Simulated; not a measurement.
Results of a calculation; reference values are marked as such.
Question: All-electron atom: Lr+ in [Rn] 5f14 7s2. Level of theory: non-relativistic Kohn-Sham, PBE, spin-polarised, spherical densities, point nucleus; relativity is left out, which matters for an element this heavy (a radial shooting solver on a logarithmic mesh with Libxc functionals). Some entries of the table are withheld. Estimate them.

orbital  occ.  eigenvalue (eV)  <r> (bohr)  r(max) (bohr)
1s          2        -127017.5     0.01467       0.009745
2s          2              (1)     0.06114        0.05256
2p          6        -21892.02     0.05148        0.04062
3s          2        -5892.958      0.1509         0.1410
3p          6        -5567.568      0.1427         0.1318
3d         10        -4959.459      0.1230         0.1022
4s          2        -1575.284      0.3156            (2)
4p          6        -1418.920      0.3132         0.2989
4d         10        -1125.717      0.3057         0.2850
4f         14        -714.5514      0.2858            (3)
5s          2        -352.1143      0.6328         0.6052
5p          6        -287.1891      0.6532         0.6182
5d         10        -171.1711      0.7070         0.6485
6s          2         -53.4706       1.436          1.299
6p          6         -35.4962       1.611          1.417
5f         14         -31.5564      0.9208         0.7354
7s          2          -9.6387       3.770          3.374

Answer: 
(1) 2s eigenvalue (eV): -22540.42
(2) 4s r(max) (bohr): 0.3031
(3) 4f r(max) (bohr): 0.2365

Timing: the calculation behind this took 0.31 s (wall time) on one thread (processor not recorded).
